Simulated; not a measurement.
The numbers below are computed, except where a source is named.
Species: Lr3+. Configuration: [Xe] 4f14 5d10 5f14 6p6 6f2 (not the ground configuration).

Level of theory: non-relativistic Kohn-Sham, r2SCAN, spin-polarised, spherical densities, point nucleus; open shells are filled with parallel spins first (spin-orbit coupling, left out, can overturn this in heavy ions); meta-GGA in the generalised Kohn-Sham scheme; relativity is left out, which matters for an element this heavy (a radial shooting solver on a logarithmic mesh with Libxc functionals).

Energy parts (eV):
part                       energy
total                  -913141.86
kinetic                 912980.36
electron-nucleus      -2163336.85
Hartree                 351472.49
exchange-correlation    -14257.85

Orbitals (lengths in bohr, moments of r in powers of bohr; r(max) is where P^2 peaks; r(90%) holds 90 % of the orbital's charge):
| orbital | occ. | eigenvalue (eV) | r(max) | <r> | r(90%) |
|---|---|---|---|---|---|
| 1s down | 1 | -127162.9 | 0.009745 | 0.01467 | 0.0261 |
| 1s up | 1 | -127162.9 | 0.009745 | 0.01467 | 0.0261 |
| 2s up | 1 | -22629.29 | 0.05254 | 0.06113 | 0.0935 |
| 2s down | 1 | -22629.28 | 0.05254 | 0.06113 | 0.0935 |
| 2p down | 3 | -21971.63 | 0.04063 | 0.05149 | 0.0829 |
| 2p up | 3 | -21971.63 | 0.04063 | 0.05149 | 0.0829 |
| 3s up | 1 | -5952.890 | 0.1410 | 0.1508 | 0.219 |
| 3s down | 1 | -5952.868 | 0.1410 | 0.1508 | 0.219 |
| 3p up | 3 | -5623.699 | 0.1318 | 0.1427 | 0.212 |
| 3p down | 3 | -5623.679 | 0.1318 | 0.1427 | 0.212 |
| 3d up | 5 | -5009.172 | 0.1023 | 0.1231 | 0.189 |
| 3d down | 5 | -5009.158 | 0.1023 | 0.1231 | 0.189 |
| 4s up | 1 | -1622.532 | 0.3027 | 0.3150 | 0.447 |
| 4s down | 1 | -1622.530 | 0.3027 | 0.3150 | 0.447 |
| 4p up | 3 | -1463.676 | 0.2986 | 0.3128 | 0.448 |
| 4p down | 3 | -1463.673 | 0.2986 | 0.3128 | 0.448 |
| 4d up | 5 | -1166.338 | 0.2849 | 0.3055 | 0.448 |
| 4d down | 5 | -1166.332 | 0.2849 | 0.3055 | 0.448 |
| 4f up | 7 | -750.8383 | 0.2370 | 0.2859 | 0.435 |
| 4f down | 7 | -750.8250 | 0.2370 | 0.2859 | 0.435 |
| 5s up | 1 | -390.9767 | 0.6057 | 0.6335 | 0.890 |
| 5s down | 1 | -390.9377 | 0.6057 | 0.6336 | 0.890 |
| 5p up | 3 | -324.7426 | 0.6188 | 0.6540 | 0.926 |
| 5p down | 3 | -324.7042 | 0.6188 | 0.6540 | 0.926 |
| 5d up | 5 | -206.4111 | 0.6491 | 0.7071 | 1.02 |
| 5d down | 5 | -206.3748 | 0.6491 | 0.7072 | 1.02 |
| 6p up | 3 | -63.9418 | 1.386 | 1.531 | 2.18 |
| 6p down | 3 | -63.8973 | 1.385 | 1.524 | 2.17 |
| 5f up | 7 | -63.5537 | 0.7327 | 0.8996 | 1.39 |
| 5f down | 7 | -63.4952 | 0.7327 | 0.8984 | 1.39 |
| 6f up | 2 | -13.3705 | 3.324 | 3.788 | 5.56 |

The highest occupied level is 6f up at -13.371 eV. The spin density at the nucleus is -0.01853 e/bohr^3 (1s 0.00699, 2s -0.00762, 3s -0.02769, 4s -0.00125, 5s 0.01104).

Cost: the calculation behind this took 0.24 s of wall time on one thread of Arm Neoverse V2. The host was shared, so the time is rough.
